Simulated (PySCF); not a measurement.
PySCF job for C3F5, SMILES C(F)(F)(F)[C]=C(F)F, multiplicity 2, PBE/def2-TZVP. Coordinates come from a B3LYP-D3(BJ)/def2-SVP optimisation. The isomer is the one that the SMILES or the coordinates give; other isomers of the formula were not compared.

```python
import numpy as np
from pyscf import gto, scf, dft, lo
from pyscf.data import radii
from pyscf.prop.polarizability import uks as pol

mol = gto.M(
    atom='''
    F    -0.88739511    2.55103327   -0.00000000
    C    -0.12900349    1.48153435    0.00000000
    F     1.14409570    1.81318870    0.00000000
    C    -0.59216211    0.24934443   -0.00000000
    C    -0.08291915   -1.13430047   -0.00000000
    F     1.26415804   -1.13422024    0.00000000
    F    -0.49240107   -1.81386030    1.07980871
    F    -0.49240106   -1.81386030   -1.07980871
    ''',
    basis='def2-TZVP',
    charge=0,
    spin=1,
    max_memory=1600,
    verbose=4,
)
mf = dft.UKS(mol, xc='pbe').density_fit(auxbasis='def2-universal-jkfit')
mf.grids.level = 3
mf.conv_tol = 1e-10
mf.max_cycle = 100
mf.kernel()
fine, coarse = mf.grids, dft.Grids(mol).set(level=1).build(with_non0tab=True)
for _ in range(3):  # follow internal instabilities
    mf.grids = coarse
    mo, _, stable, _ = mf.stability(return_status=True, nroots=4)
    mf.grids = fine
    if stable:
        break
    mf.kernel(mf.make_rdm1(mo, mf.mo_occ))
mf.analyze()

dm = mf.make_rdm1()
dma, dmb = (dm[0], dm[1]) if dm.ndim == 3 else (dm / 2, dm / 2)
S, Zs, sl = mol.intor('int1e_ovlp'), mol.atom_charges(), mol.aoslice_by_atom()[:, 2:]
def atom_sum(d, blocks=sl):
    return np.array([d[p0:p1].sum() for p0, p1 in blocks])
pop = {'Mulliken': (atom_sum(np.diag(dma @ S)), atom_sum(np.diag(dmb @ S)))}
for name, c in (('lowdin', lo.orth_ao(mol, 'lowdin', pre_orth_ao=None)), ('meta_lowdin', lo.orth_ao(mol, 'meta_lowdin'))):
    c = S @ c
    pop[name] = (atom_sum(np.diag(c.T @ dma @ c)), atom_sum(np.diag(c.T @ dmb @ c)))

for name, (a, b) in pop.items():
    print(name, 'charges', (Zs - a - b).round(4), 'spin', (a - b).round(4))
PS, RS = (dma + dmb) @ S, (dma - dmb) @ S
mayer = np.array([[(PS[a:b, c:d] * PS[c:d, a:b].T + RS[a:b, c:d] * RS[c:d, a:b].T).sum() for c, d in sl] for a, b in sl])
c = S @ lo.orth_ao(mol, 'lowdin', pre_orth_ao=None)
wa, wb = c.T @ dma @ c, c.T @ dmb @ c
wiberg = np.array([[2 * (wa[a:b, e:f]**2 + wb[a:b, e:f]**2).sum() for e, f in sl] for a, b in sl])
for i in range(mol.natm):
    for j in range(i):
        if max(mayer[i, j], wiberg[i, j]) > 0.1:
            print(f'bond order {mol.atom_symbol(j)}{j + 1}-{mol.atom_symbol(i)}{i + 1}: Mayer {mayer[i, j]:.3f}, Wiberg (Lowdin) {wiberg[i, j]:.3f}')
# multipoles about the centre of nuclear charge
Zn = np.array([gto.charge(mol.atom_pure_symbol(i)) for i in range(mol.natm)])
O = Zn @ mol.atom_coords() / Zn.sum()
R = mol.atom_coords() - O
with mol.with_common_orig(O):
    r, rr = mol.intor('int1e_r'), mol.intor('int1e_rr').reshape(3, 3, mol.nao, mol.nao)
dip = (Zs @ R - np.einsum('xij,ij->x', r, dma + dmb)) * 2.541746473
q2 = np.einsum('a,ax,ay->xy', Zs, R, R) - np.einsum('xyij,ij->xy', rr, dma + dmb)
quad = (1.5 * q2 - 0.5 * np.trace(q2) * np.eye(3)) * 1.3450342
print('dipole / D', dip.round(4), 'traceless quadrupole (Buckingham) / D A', quad.round(4))
# charges fitted to the electrostatic potential on shells of 1.4 to 2.0 van der Waals radii
rv = radii.VDW[Zn]
leb = dft.LebedevGrid.MakeAngularGrid(50)[:, :3]
pts = np.vstack([p for s in (1.4, 1.6, 1.8, 2.0) for i in range(mol.natm) for p in [mol.atom_coord(i) + s * rv[i] * leb]
                 for p in [p[(np.linalg.norm(p[:, None] - mol.atom_coords(), axis=2) >= s * rv - 1e-6).all(1)]]])
A = 1 / np.linalg.norm(pts[:, None] - mol.atom_coords(), axis=2)
V = A @ Zs - np.hstack([np.einsum('gij,ij->g', mol.intor('int1e_grids', grids=p), dma + dmb) for p in np.array_split(pts, 40)])
n = mol.natm
esp = np.linalg.solve(np.block([[A.T @ A, np.ones((n, 1))], [np.ones((1, n)), np.zeros((1, 1))]]), np.r_[A.T @ V, mol.charge])[:n]
print('ESP charges', esp.round(4))
p = pol.Polarizability(mf)
p.max_cycle_cphf = 60
try:
    alpha = p.polarizability()
except RuntimeError as err:
    print('polarisability failed:', err)
```

Log of the run:

```
PySCF version 2.14.0

[INPUT] verbose = 4
[INPUT] num. atoms = 8
[INPUT] num. electrons = 63
[INPUT] charge = 0
[INPUT] spin (= nelec alpha-beta = 2S) = 1
[INPUT] symmetry False subgroup None
[INPUT] Mole.unit = angstrom
[INPUT] Symbol           X                Y                Z      unit          X                Y                Z       unit  Magmom
[INPUT]  1 F     -0.887395110000   2.551033270000   0.000000000000 AA   -1.676933722178   4.820754214954   0.000000000000 Bohr   0.0
[INPUT]  2 C     -0.129003490000   1.481534350000   0.000000000000 AA   -0.243781265213   2.799694165636   0.000000000000 Bohr   0.0
[INPUT]  3 F      1.144095700000   1.813188700000   0.000000000000 AA    2.162027533293   3.426430055156   0.000000000000 Bohr   0.0
[INPUT]  4 C     -0.592162110000   0.249344430000   0.000000000000 AA   -1.119024209245   0.471192683386   0.000000000000 Bohr   0.0
[INPUT]  5 C     -0.082919150000  -1.134300470000   0.000000000000 AA   -0.156694483982  -2.143517231265   0.000000000000 Bohr   0.0
[INPUT]  6 F      1.264158040000  -1.134220240000   0.000000000000 AA    2.388912473767  -2.143365618538   0.000000000000 Bohr   0.0
[INPUT]  7 F     -0.492401070000  -1.813860300000   1.079808710000 AA   -0.930503165743  -3.427699195221   2.040542728820 Bohr   0.0
[INPUT]  8 F     -0.492401060000  -1.813860300000  -1.079808710000 AA   -0.930503146846  -3.427699195221  -2.040542728820 Bohr   0.0

nuclear repulsion = 389.544604061345
number of shells = 88
number of NR pGTOs = 368
number of NR cGTOs = 248
basis = def2-TZVP
ecp = {}


[settings echo left out]
init E= -614.336827030395
  alpha nocc = 32  HOMO = -0.244059760966344  LUMO = -0.0405810586827613
  beta  nocc = 31  HOMO = -0.27337273786922  LUMO = -0.244059760966348

WARN: HOMO -0.244059760966344 >= LUMO -0.244059760966348

cycle= 1 E= -612.919469437578  delta_E= 1.42  |g|= 0.75  |ddm|= 2.08
  alpha nocc = 32  HOMO = -0.270262023749153  LUMO = -0.0883409566527291
  beta  nocc = 31  HOMO = -0.26417496744565  LUMO = -0.202924551721296
  HOMO = -0.264174967446  LUMO = -0.202924551721  gap/eV = 1.66671
cycle= 2 E= -612.409235508291  delta_E= 0.51  |g|= 1.51  |ddm|= 1.11
  alpha nocc = 32  HOMO = -0.258658809119828  LUMO = -0.0440630662020638
  beta  nocc = 31  HOMO = -0.248637228115392  LUMO = -0.180657521214467
  HOMO = -0.248637228115  LUMO = -0.180657521214  gap/eV = 1.84982
cycle= 3 E= -613.08763006866  delta_E= -0.678  |g|= 0.0969  |ddm|= 0.761
  alpha nocc = 32  HOMO = -0.281863790098309  LUMO = -0.0592142088306211
  beta  nocc = 31  HOMO = -0.270608277512132  LUMO = -0.205372223614255
  HOMO = -0.270608277512  LUMO = -0.205372223614  gap/eV = 1.77516
cycle= 4 E= -613.088406509271  delta_E= -0.000776  |g|= 0.0868  |ddm|= 0.134
  alpha nocc = 32  HOMO = -0.27743708270512  LUMO = -0.0586880487228179
  beta  nocc = 31  HOMO = -0.267068456934719  LUMO = -0.194143338614815
  HOMO = -0.267068456935  LUMO = -0.194143338615  gap/eV = 1.98439
cycle= 5 E= -613.091704544526  delta_E= -0.0033  |g|= 0.0308  |ddm|= 0.0766
  alpha nocc = 32  HOMO = -0.274747588637126  LUMO = -0.0557823513641225
  beta  nocc = 31  HOMO = -0.263839153307575  LUMO = -0.192089224880494
  HOMO = -0.263839153308  LUMO = -0.19208922488  gap/eV = 1.95241
cycle= 6 E= -613.092157058347  delta_E= -0.000453  |g|= 0.00612  |ddm|= 0.0291
  alpha nocc = 32  HOMO = -0.274665430332261  LUMO = -0.0556190713056601
  beta  nocc = 31  HOMO = -0.263608003127157  LUMO = -0.191443462236013
  HOMO = -0.263608003127  LUMO = -0.191443462236  gap/eV = 1.96370
cycle= 7 E= -613.092173588192  delta_E= -1.65e-05  |g|= 0.00263  |ddm|= 0.00573
  alpha nocc = 32  HOMO = -0.27490079556877  LUMO = -0.0557933005355231
  beta  nocc = 31  HOMO = -0.263733147712394  LUMO = -0.191385630538321
  HOMO = -0.263733147712  LUMO = -0.191385630538  gap/eV = 1.96868
cycle= 8 E= -613.092176517585  delta_E= -2.93e-06  |g|= 0.00154  |ddm|= 0.00278
  alpha nocc = 32  HOMO = -0.274989497395472  LUMO = -0.0558776984755482
  beta  nocc = 31  HOMO = -0.263732615244074  LUMO = -0.191319856884999
  HOMO = -0.263732615244  LUMO = -0.191319856885  gap/eV = 1.97045
cycle= 9 E= -613.092177818003  delta_E= -1.3e-06  |g|= 0.000605  |ddm|= 0.00197
  alpha nocc = 32  HOMO = -0.274961457357492  LUMO = -0.0558374215743633
  beta  nocc = 31  HOMO = -0.263658250283484  LUMO = -0.191217486110776
  HOMO = -0.263658250283  LUMO = -0.191217486111  gap/eV = 1.97121
cycle= 10 E= -613.09217808133  delta_E= -2.63e-07  |g|= 0.000257  |ddm|= 0.00101
  alpha nocc = 32  HOMO = -0.274968336538804  LUMO = -0.0558377141961621
  beta  nocc = 31  HOMO = -0.263646292693188  LUMO = -0.191224686001167
  HOMO = -0.263646292693  LUMO = -0.191224686001  gap/eV = 1.97069
cycle= 11 E= -613.092178106619  delta_E= -2.53e-08  |g|= 0.000253  |ddm|= 0.000364
  alpha nocc = 32  HOMO = -0.274988108258383  LUMO = -0.0558569258789383
  beta  nocc = 31  HOMO = -0.263657876704038  LUMO = -0.191231305852103
  HOMO = -0.263657876704  LUMO = -0.191231305852  gap/eV = 1.97083
[...]
pop of  3 C 4px       0.00027 | 0.00022
pop of  3 C 4py       0.00099 | 0.00107
pop of  3 C 4pz       0.00012 | 0.00010
pop of  3 C 3dxy      0.00138 | 0.00176
pop of  3 C 3dyz      0.00059 | 0.00062
pop of  3 C 3dz^2     0.00114 | 0.00054
pop of  3 C 3dxz      0.00045 | 0.00109
pop of  3 C 3dx2-y2    0.00069 | 0.00134
pop of  3 C 4dxy      0.00030 | 0.00029
pop of  3 C 4dyz      0.00027 | 0.00027
pop of  3 C 4dz^2     0.00008 | 0.00008
pop of  3 C 4dxz      0.00007 | 0.00007
pop of  3 C 4dx2-y2    0.00021 | 0.00025
pop of  3 C 4f-3      0.00038 | 0.00070
pop of  3 C 4f-2      0.00003 | 0.00003
pop of  3 C 4f-1      0.00045 | 0.00035
pop of  3 C 4f+0      0.00030 | 0.00014
pop of  3 C 4f+1      0.00018 | 0.00005
pop of  3 C 4f+2      0.00016 | 0.00032
pop of  3 C 4f+3      0.00058 | 0.00039
pop of  4 C 1s        0.99994 | 0.99994
pop of  4 C 2s        0.42139 | 0.42645
pop of  4 C 3s        0.00664 | 0.00634
pop of  4 C 4s        0.00042 | 0.00035
pop of  4 C 5s        0.00009 | 0.00008
pop of  4 C 2px       0.36071 | 0.36409
pop of  4 C 2py       0.44675 | 0.44568
pop of  4 C 2pz       0.35446 | 0.35462
pop of  4 C 3px       0.00764 | 0.00760
pop of  4 C 3py       0.00672 | 0.00636
pop of  4 C 3pz       0.00759 | 0.00759
pop of  4 C 4px       0.00025 | 0.00025
pop of  4 C 4py       0.00049 | 0.00039
pop of  4 C 4pz       0.00024 | 0.00024
pop of  4 C 3dxy      0.00252 | 0.00278
pop of  4 C 3dyz      0.00187 | 0.00191
pop of  4 C 3dz^2     0.00285 | 0.00282
pop of  4 C 3dxz      0.00301 | 0.00304
pop of  4 C 3dx2-y2    0.00250 | 0.00213
pop of  4 C 4dxy      0.00018 | 0.00016
pop of  4 C 4dyz      0.00027 | 0.00026
pop of  4 C 4dz^2     0.00018 | 0.00017
pop of  4 C 4dxz      0.00010 | 0.00010
pop of  4 C 4dx2-y2    0.00026 | 0.00025
pop of  4 C 4f-3      0.00022 | 0.00020
pop of  4 C 4f-2      0.00009 | 0.00009
pop of  4 C 4f-1      0.00040 | 0.00039
pop of  4 C 4f+0      0.00029 | 0.00029
pop of  4 C 4f+1      0.00017 | 0.00017
pop of  4 C 4f+2      0.00023 | 0.00023
pop of  4 C 4f+3      0.00031 | 0.00033
pop of  5 F 1s        0.99998 | 0.99998
pop of  5 F 2s        0.92347 | 0.92153
pop of  5 F 3s        0.00266 | 0.00260
pop of  5 F 4s        0.00038 | 0.00039
pop of  5 F 5s        0.00003 | 0.00002
pop of  5 F 2px       0.77163 | 0.75443
pop of  5 F 2py       0.97396 | 0.94574
pop of  5 F 2pz       0.96288 | 0.96245
pop of  5 F 3px       0.00086 | 0.00083
pop of  5 F 3py       0.00173 | 0.00169
pop of  5 F 3pz       0.00149 | 0.00149
pop of  5 F 4px       0.00016 | 0.00015
pop of  5 F 4py       0.00008 | 0.00009
pop of  5 F 4pz       0.00007 | 0.00007
pop of  5 F 3dxy      0.00081 | 0.00081
pop of  5 F 3dyz      0.00005 | 0.00005
pop of  5 F 3dz^2     0.00065 | 0.00065
pop of  5 F 3dxz      0.00084 | 0.00084
pop of  5 F 3dx2-y2    0.00176 | 0.00174
pop of  5 F 4dxy      0.00010 | 0.00010
pop of  5 F 4dyz      0.00001 | 0.00001
pop of  5 F 4dz^2     0.00009 | 0.00009
pop of  5 F 4dxz      0.00011 | 0.00011
pop of  5 F 4dx2-y2    0.00021 | 0.00022
pop of  5 F 4f-3      0.00004 | 0.00004
pop of  5 F 4f-2      0.00000 | 0.00000
pop of  5 F 4f-1      0.00000 | 0.00000
pop of  5 F 4f+0      0.00002 | 0.00002
pop of  5 F 4f+1      0.00005 | 0.00005
pop of  5 F 4f+2      0.00003 | 0.00003
pop of  5 F 4f+3      0.00008 | 0.00008
pop of  6 F 1s        0.99998 | 0.99998
pop of  6 F 2s        0.92055 | 0.92045
pop of  6 F 3s        0.00268 | 0.00269
pop of  6 F 4s        0.00038 | 0.00039
pop of  6 F 5s        0.00002 | 0.00002
pop of  6 F 2px       0.94469 | 0.94193
pop of  6 F 2py       0.91030 | 0.91045
pop of  6 F 2pz       0.83576 | 0.83441
pop of  6 F 3px       0.00156 | 0.00158
pop of  6 F 3py       0.00157 | 0.00148
pop of  6 F 3pz       0.00120 | 0.00118
pop of  6 F 4px       0.00008 | 0.00008
pop of  6 F 4py       0.00009 | 0.00008
pop of  6 F 4pz       0.00013 | 0.00013
pop of  6 F 3dxy      0.00042 | 0.00042
pop of  6 F 3dyz      0.00142 | 0.00142
pop of  6 F 3dz^2     0.00114 | 0.00113
pop of  6 F 3dxz      0.00089 | 0.00089
pop of  6 F 3dx2-y2    0.00034 | 0.00034
pop of  6 F 4dxy      0.00005 | 0.00005
pop of  6 F 4dyz      0.00018 | 0.00018
pop of  6 F 4dz^2     0.00015 | 0.00014
pop of  6 F 4dxz      0.00011 | 0.00011
pop of  6 F 4dx2-y2    0.00005 | 0.00005
pop of  6 F 4f-3      0.00001 | 0.00001
pop of  6 F 4f-2      0.00004 | 0.00004
pop of  6 F 4f-1      0.00007 | 0.00007
pop of  6 F 4f+0      0.00003 | 0.00003
pop of  6 F 4f+1      0.00003 | 0.00003
pop of  6 F 4f+2      0.00003 | 0.00003
pop of  6 F 4f+3      0.00001 | 0.00001
pop of  7 F 1s        0.99998 | 0.99998
pop of  7 F 2s        0.92055 | 0.92045
pop of  7 F 3s        0.00268 | 0.00269
pop of  7 F 4s        0.00038 | 0.00039
pop of  7 F 5s        0.00002 | 0.00002
pop of  7 F 2px       0.94469 | 0.94193
pop of  7 F 2py       0.91030 | 0.91045
pop of  7 F 2pz       0.83576 | 0.83441
pop of  7 F 3px       0.00156 | 0.00158
pop of  7 F 3py       0.00157 | 0.00148
pop of  7 F 3pz       0.00120 | 0.00118
pop of  7 F 4px       0.00008 | 0.00008
pop of  7 F 4py       0.00009 | 0.00008
pop of  7 F 4pz       0.00013 | 0.00013
pop of  7 F 3dxy      0.00042 | 0.00042
pop of  7 F 3dyz      0.00142 | 0.00142
pop of  7 F 3dz^2     0.00114 | 0.00113
pop of  7 F 3dxz      0.00089 | 0.00089
pop of  7 F 3dx2-y2    0.00034 | 0.00034
pop of  7 F 4dxy      0.00005 | 0.00005
pop of  7 F 4dyz      0.00018 | 0.00018
pop of  7 F 4dz^2     0.00015 | 0.00014
pop of  7 F 4dxz      0.00011 | 0.00011
pop of  7 F 4dx2-y2    0.00005 | 0.00005
pop of  7 F 4f-3      0.00001 | 0.00001
pop of  7 F 4f-2      0.00004 | 0.00004
pop of  7 F 4f-1      0.00007 | 0.00007
pop of  7 F 4f+0      0.00003 | 0.00003
pop of  7 F 4f+1      0.00003 | 0.00003
pop of  7 F 4f+2      0.00003 | 0.00003
pop of  7 F 4f+3      0.00001 | 0.00001
In total            32.00000 | 31.00000
 [note: PySCF takes these on meta-Lowdin orbitals]
 ** Mulliken atomic charges   ( Nelec_alpha | Nelec_beta ) **
charge of  0F =     -0.19077  (     4.60139      4.58938 )
charge of  1C =      0.51412  (     2.71927      2.76661 )
charge of  2F =     -0.19050  (     4.61420      4.57630 )
charge of  3C =     -0.14081  (     3.54426      2.59656 )
charge of  4C =      0.73593  (     2.62879      2.63528 )
charge of  5F =     -0.24046  (     4.64419      4.59627 )
charge of  6F =     -0.24376  (     4.62395      4.61980 )
charge of  7F =     -0.24376  (     4.62395      4.61980 )
Dipole moment(X, Y, Z, Debye): -0.17166,  1.05381, -0.00000
Mulliken charges [-0.0983  0.3244 -0.0926 -0.1982  0.4152 -0.1148 -0.1179 -0.1179] spin [ 0.0112 -0.0384  0.0339  0.9372  0.004   0.0443  0.004   0.004 ]
lowdin charges [ 0.2787 -0.5032  0.276   0.0174 -0.7581  0.2303  0.2294  0.2294] spin [0.0111 0.076  0.0342 0.7553 0.0656 0.0484 0.0047 0.0047]
meta_lowdin charges [-0.1908  0.5141 -0.1905 -0.1408  0.7359 -0.2405 -0.2438 -0.2438] spin [ 0.012  -0.0473  0.0379  0.9477 -0.0065  0.0479  0.0041  0.0041]
bond order F1-C2: Mayer 1.181, Wiberg (Lowdin) 1.853
bond order F1-F3: Mayer 0.004, Wiberg (Lowdin) 0.103
bond order C2-F3: Mayer 1.199, Wiberg (Lowdin) 1.841
bond order F1-C4: Mayer 0.044, Wiberg (Lowdin) 0.198
bond order C2-C4: Mayer 1.845, Wiberg (Lowdin) 2.060
bond order F3-C4: Mayer 0.033, Wiberg (Lowdin) 0.203
bond order C2-C5: Mayer 0.045, Wiberg (Lowdin) 0.229
bond order C4-C5: Mayer 1.055, Wiberg (Lowdin) 1.262
bond order C4-F6: Mayer 0.017, Wiberg (Lowdin) 0.151
bond order C5-F6: Mayer 1.175, Wiberg (Lowdin) 1.752
bond order C4-F7: Mayer -0.002, Wiberg (Lowdin) 0.129
bond order C5-F7: Mayer 1.187, Wiberg (Lowdin) 1.780
bond order C4-F8: Mayer -0.002, Wiberg (Lowdin) 0.129
bond order C5-F8: Mayer 1.187, Wiberg (Lowdin) 1.780
dipole / D [-0.1717  1.0538 -0.    ] traceless quadrupole (Buckingham) / D A [[ 0.0431 -0.0914  0.    ]
 [-0.0914 -0.9323  0.    ]
 [ 0.      0.      0.8892]]
ESP charges [-0.0801  0.314  -0.0815 -0.175   0.4215 -0.1347 -0.1321 -0.1321]
Isotropic polarizability 40.4976710019
Polarizability anisotropy 20.9003404112
```

Self-consistency was reached. Polarizabilities are in bohr³. The printed anisotropy is formed from the diagonal elements only and leaves out the xy element (1.53 bohr³), so it is slightly below the rotation-invariant value. The plain Löwdin charges (F positive, C negative) and the large C–F Wiberg indices come from orthogonalising the raw def2-TZVP functions; they do not mean reversed polarity or C–F double bonds.
